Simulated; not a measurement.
Values are calculated unless marked as measured or tabulated.
Fractional charge and spin in the 6s shell of neptunium: the spin-up occupation runs from 0 to 1 and the spin-down occupation from 0 to 1; the fullest corner is Np2+, [Xe] 4f14 5d10 5f(up 2.5, down 2.5) 6p6 6s(up 1, down 1). Code: a radial shooting solver on a logarithmic mesh with Libxc functionals. Model: scalar-relativistic Kohn-Sham, r2SCAN, spin-polarised, spherical densities, finite nucleus; meta-GGA in the generalised Kohn-Sham scheme; Fermi nuclear charge, rms radius of each element as measured or else 0.836 A^(1/3) + 0.57 fm. Energy (eV) minus the two flat planes that join the four corners (they meet along the diagonal where the two added fractions sum to one electron); zero is where a piecewise linear energy would lie.

\begin{tabular}{lrrr}
down \ up & 0 & 0.5 & 1 \\ \hline
0 & 0.000 & -1.570 & 0.000 \\
0.5 & -1.570 & 0.401 & -1.455 \\
1 & 0.000 & -1.455 & 0.000 \\
\end{tabular}

Corners above the fullest one (they belong to Np3+ and the next ion): (up 1, down 0) 66.912 eV, (up 0, down 1) 66.912 eV, (up 0, down 0) 147.55 eV. With half an added electron in each spin the energy lies 0.401 eV from the planes, and with half an added electron in spin up alone -1.570 eV. The planes are only a guide here: the flat-plane condition holds for ground states with one frontier orbital, while this shell lies below other occupied shells, so the corners above the fullest one are inner-hole states and not the ground states of those ions.

Time and hardware: 6 timed runs behind this took 0.39 to 0.42 s of wall time each (median 0.41 s), on one thread (processor not recorded).
